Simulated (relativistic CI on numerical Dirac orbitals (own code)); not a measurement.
**Electric-dipole lines of Lr I**

Method of calculation: Dirac-Coulomb-Breit CI, orbitals from a KLI potential per configuration, QED by a radiative potential, valence Slater integrals scaled by 0.85, P86 correlation estimate, and configurations built on the next ion tied to the tabulated ionisation energy (semi-empirical) (own radial code, finite nucleus).

Configuration list (outside the closed core [Rn] 5f14): 7s2 7p, 7s2 7d, 7s2 8s, 7s2 8p, 7s2 8d, 7s2 9s, 7s2 7f, 7s2 8f, 7s 6d2, 7s 7p2, 7s2 9p, 7p 6d2, 7s 7p 6d, 7s2 5g, 7s2 9d, 7s2 6g, 7s 6d 7d. Levels of other configurations are missing.

| λ vac (Å) | Lower | Upper | A (s⁻¹) | gf | Branching (%) |
| --- | --- | --- | --- | --- | --- |
| 2969.0 | 7s2 7p 2P°_1/2 [1] | 7s2 8d 2D_3/2 [33] | 1.53e+08 | 8.08e-01 | 96.6 |
| 3037.2 | 7s2 7p 2P°_1/2 [1] | 7s2 8d 2D_3/2 [31] | 1.87e+07 | 1.04e-01 | 82.2 |
| 3598.1 | 7s2 7p 2P°_1/2 [1] | 7s2 7d 2D_3/2 [16] | 4.89e+07 | 3.80e-01 | 82.4 |
| 3966.8 | 7s2 7p 2P°_3/2 [2] | 7s2 8d 2D_3/2 [33] | 3.73e+06 | 3.52e-02 | 2.4 |
| 4033.1 | 7s2 7p 2P°_3/2 [2] | 7s2 8d 2D_5/2 [32] | 9.34e+06 | 1.37e-01 | 62.9 |
| 5097.9 | 7s2 7p 2P°_1/2 [1] | 7s2 8s 2S_1/2 [4] | 3.49e+07 | 2.72e-01 | 53.5 |
| 5147.2 | 7s2 7p 2P°_3/2 [2] | 7s2 7d 2D_5/2 [17] | 3.35e+07 | 7.98e-01 | 99.2 |
| 5175.9 | 7s2 7p 2P°_3/2 [2] | 7s2 7d 2D_3/2 [16] | 9.42e+06 | 1.51e-01 | 15.9 |

Terms are leading LS components. Brackets give the number of a level in order of energy, since labels repeat. The list gives strong lines, with weight on those to low levels, without configurations that were not tied to measured data, without lines whose two gauges differ by over a factor of 2.5, among the lowest 54 of 148 levels, so that lines to higher ones, which can be the strongest, are missing, and without lines across small gaps between configurations, and without 8 lines that miss the measured interval by over 3.5 %, start from a term whose rates miss tabulated ones by over 60 %, have gauges far apart or, lacking measured levels, span too small a gap for the errors found; lines with a level outside our table were not tested and can miss by more. Levels whose partners in the same complex of configurations lie outside the list can be far off, and so can their lines. Rates are taken at the computed energies, electric ones in the length gauge.

Configurations that consist of the next ion and one excited electron were tied to the tabulated ionisation energy; Rydberg ones are usually within 1,000 to 3,000 cm⁻¹ and the lowest ones within about 6,000 (9,000 in d shells), while levels on excited terms of the next ion carry the error of that term, and the other configurations can be misplaced by 10,000 cm⁻¹ or more. Rates follow the energies as ν³ (E1, M1) or ν⁵ (E2), so rates, branching and lifetimes can be off by large factors. The fine structure of a lone outer electron comes out too small, for d and f at times inverted, and misplaced configurations move strength between like terms.

LS names give the leading component of a level, which can be under half, so a name can repeat, a term be missing and a line seem to break the LS rules.

The calculation behind this took 7.9 s of wall time on one thread (processor not recorded).
